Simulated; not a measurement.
The numbers below are computed, except where a source is named.
All-electron atom: Lr11+ in [Rn] 5f6. Code: a radial shooting solver on a logarithmic mesh with Libxc functionals. Model: scalar-relativistic Kohn-Sham, exchange-only LDA, spin-polarised, spherical densities, point nucleus; open shells are filled with parallel spins first (spin-orbit coupling, left out, can overturn this in heavy ions).

Normalised radial functions P(r) = r R(r), r in bohr:

```
   r/bohr * 5d up (the largest magnitude, 1.41, reaches the edge; | marks zero)
  0.00117                             *
  0.00156                             *
 0.002081                             *
 0.002797                             *
 0.003731                             *
 0.004976                             *
 0.006637                             *
 0.008923                             *
   0.0119                             |*
  0.01587                             |*
  0.02117                             | *
  0.02846                             |   *
  0.03796                             |     *
  0.05063                             |        *
  0.06753                             |          *
   0.0908                             |         *
   0.1211                             |   *
   0.1615                      *      |
   0.2154             *               |
   0.2896                  *          |
   0.3863                             |     *
   0.5152                             |                      *
   0.6872                             |                          *
   0.9239                             |                 *
    1.232                             |      *
    1.644                             |*
    2.192                             *
    2.947                             *
    3.931                             *
```

5d up: eigenvalue -364.95 eV, 2 radial nodes at r = 0.134, 0.356 bohr, <r> = 0.680 bohr, 90 % of the charge inside 0.977 bohr.

The calculation behind this took 0.37 s on one thread (processor not recorded).
